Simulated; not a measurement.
`Cl[SiH2][SnH3]` + `O[SiH2]F` → `F[SiH2]O[SiH2]Cl` + `[SnH4]` at 298.15 K and 1 bar (cleavage of the Si–Sn bond).

Gas-phase electronic energies from the program, PBE0-D4/def2-TZVP geometries. CCSD(T)/CBS is the MP2 limit (def2-TZVPP, def2-QZVPP) plus CCSD(T) − MP2 in def2-TZVPP, frozen cores. Elements past krypton have def2 core potentials. For Sn outer-core shells are correlated without core-valence functions, which leaves a few kJ/mol of doubt a bond. One conformer a species, not always the lowest.

| species | CCSD(T)/CBS energy (Eh) | H − E (kJ/mol) | S (J/(mol·K)) |
| --- | --- | --- | --- |
| `Cl[SiH2][SnH3]` | -965.91563 | 121.6 | 350.6 |
| `O[SiH2]F` | -465.96250 | 103.3 | 276.2 |
| `F[SiH2]O[SiH2]Cl` | -1215.52176 | 139.0 | 377.8 |
| `[SnH4]` | -216.39156 | 79.6 | 228.5 |

H − E and S are ideal-gas, rigid-rotor, harmonic terms from PBE0-D4/def2-TZVP, for one conformer and one mirror image of each species. 1 Eh = 2625.50 kJ/mol, R = 8.31446 J/(mol·K).

By hand: ΔE, ΔH, ΔS and ΔG.

ΔE = (-1215.52176) + (-216.39156) − (-965.91563) − (-465.96250) = -0.03519 Eh = -92.4 kJ/mol. Δ(H − E) = 139.0 + 79.6 − 121.6 − 103.3 = -6.3, so ΔH = -98.7 kJ/mol. ΔS = 377.8 + 228.5 − 350.6 − 276.2 = -20.5 J/(mol·K). ΔG = -98.7 − 298.15 × (-20.5)/1000 = -92.6 kJ/mol.

By hand: the equilibrium constant, and the temperature at which ΔG would vanish if ΔH and ΔS stayed fixed.

log₁₀ K = −ΔG/(RT ln 10) = 16.2. ΔG = 0 at ΔH/ΔS = 4815 K, far beyond where these terms or the molecules hold.

ΔH outweighs TΔS. A doubt of 5 kJ/mol in ΔE shifts log₁₀ K by 0.9 here. Other conformers and mirror images would add mixing entropy, several J/(mol·K) or more a flexible species. Modes under 60 cm⁻¹, often nearly free rotors, make the harmonic entropy too high. These are equilibria of isolated gas molecules and say nothing of rates. Largest T1 diagnostic: 0.013 (customary marks: 0.02 for closed shells, 0.045 for open ones).

Wall-clock times of runs on species here (5 to 9 atoms): PBE0-D4/def2-TZVPP single point (4 runs), 0.6 to 5 s each; MP2/def2-QZVPP single point (3 runs), 7.5 to 28 s each; PBE0-D4/def2-TZVP relaxation (4 runs), 2.6 s to 2.4 min each; PBE0-D4/def2-TZVP vibrational analysis (4 runs), 22 s to 3.2 min each. They ran on 2 to 4 threads of various AMD EPYC and Arm Neoverse processors (where recorded). Some hosts were shared, so the times are rough. The program was a development build.
